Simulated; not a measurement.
**Molecular dynamics of BH$_{5}$MgOSi**

Input file:

```yaml
crystal:
  periodic: [false, false, false]
  atoms:
    - { symbol: Mg, position_ang: [-1.535779, 2.573991, -0.582892] }
    - { symbol: B, position_ang: [-0.29687, 0.910853, 0.433231] }
    - { symbol: O, position_ang: [-0.032037, -0.206812, -0.351829] }
    - { symbol: Si, position_ang: [0.869293, -1.696722, 0.01479] }
    - { symbol: H, position_ang: [-2.4777, 3.820726, -1.380539] }
    - { symbol: H, position_ang: [0.151413, 0.898397, 1.574788] }
    - { symbol: H, position_ang: [1.387614, -1.654881, 1.440031] }
    - { symbol: H, position_ang: [-0.076908, -2.857264, -0.178554] }
    - { symbol: H, position_ang: [2.010972, -1.788278, -0.969047] }
basis:
  gaussian: { orbitals: "6-31G" }
hamiltonian:
  xc: pbe
  dispersion: d4
md:
  timestep: 1.0
  n_steps: 280
  ensemble: nvt_langevin
  temperature: 400.0
  initial_velocities: maxwell_boltzmann
  seed: 420789
  friction: 0.005
```

Launched with:

```bash
$ dft run input.yaml --threads 1 --pin off --max-ram 2048MiB --backend cpu --events-out ev --progress --plain --runs-dir out
```

It starts from a relaxed structure.

Output, in part (step lines, the closing report, with atoms numbered from 0):

```
md step     0: t =     0.00 fs  T =   355.6 K  F+E_penalty+E_count = -16113.24638021 eV  E_kin = 0.413632 eV  (24 SCF iters)
[... lines left out ...]
Total energy: -16112.90041441 eV, -592.1381685133 hartree
Atom 0 at    -1.195019     2.835517     0.315406 Å, force     0.527276    -0.861500     0.240450 eV/Å
Atom 1 at     0.368642     1.044729     0.844752 Å, force    -0.855383    -0.222351    -0.717258 eV/Å
Atom 2 at     0.278286    -0.134086     0.083419 Å, force    -0.080211     0.366021     0.100969 eV/Å
Atom 3 at     1.447013    -1.431891    -0.276003 Å, force    -0.392759     0.027359     0.712953 eV/Å
Atom 4 at    -2.556288     3.835438     0.067659 Å, force    -0.253454     0.329115    -0.101762 eV/Å
Atom 5 at     1.164657     1.070063     1.735308 Å, force     0.556043     0.016920     0.369201 eV/Å
Atom 6 at     2.699534    -1.077560     0.460906 Å, force     0.271486    -0.270738     0.435401 eV/Å
Atom 7 at     0.939219    -2.872505    -0.224138 Å, force    -0.081972     0.334279     0.513777 eV/Å
Atom 8 at     1.759823    -1.280399    -1.666583 Å, force     0.308974     0.280895    -1.553730 eV/Å
Dipole moment:     0.459304    -0.316572    -0.020647 e Å
```

The steps, from the saved trajectory:

| time (fs) | T (K) | potential energy less start (eV) |
| --- | --- | --- |
| 0.0 | 356 | 0.000 |
| 9.0 | 229 | 0.110 |
| 18.0 | 149 | 0.215 |
| 27.0 | 161 | 0.242 |
| 36.0 | 156 | 0.257 |
| 45.0 | 180 | 0.252 |
| 54.0 | 208 | 0.162 |
| 63.0 | 214 | 0.185 |
| 72.0 | 211 | 0.174 |
| 81.0 | 203 | 0.247 |
| 90.0 | 128 | 0.401 |
| 99.0 | 265 | 0.324 |
| 108.0 | 439 | 0.198 |
| 117.0 | 376 | 0.271 |
| 126.0 | 376 | 0.383 |
| 135.0 | 374 | 0.357 |
| 144.0 | 301 | 0.483 |
| 153.0 | 388 | 0.326 |
| 162.0 | 455 | 0.316 |
| 171.0 | 487 | 0.272 |
| 180.0 | 523 | 0.293 |
| 189.0 | 458 | 0.439 |
| 198.0 | 416 | 0.527 |
| 207.0 | 495 | 0.399 |
| 216.0 | 410 | 0.402 |
| 225.0 | 387 | 0.416 |
| 234.0 | 464 | 0.339 |
| 243.0 | 337 | 0.412 |
| 252.0 | 403 | 0.331 |
| 261.0 | 356 | 0.430 |
| 270.0 | 281 | 0.473 |
| 279.0 | 418 | 0.330 |

All steps were run. A run of 0.28 ps of so small a system gives no equilibrium averages. Limits of this set-up: no polarisation functions.

The same pairs are bonded in the first frame and the last. Pairs count as bonded within 1.25 times the sum of covalent radii (0.12 Å more for H–H).

Last frame:

```xyz
9
Properties=species:S:1:pos:R:3
Mg -1.195 2.836 0.315
B 0.369 1.045 0.845
O 0.278 -0.134 0.083
Si 1.447 -1.432 -0.276
H -2.556 3.835 0.068
H 1.165 1.070 1.735
H 2.700 -1.078 0.461
H 0.939 -2.873 -0.224
H 1.760 -1.280 -1.667
```

Time of the run: 12 min on 1 thread of Arm Neoverse V1, on a shared host, peak memory 0.1 GiB.
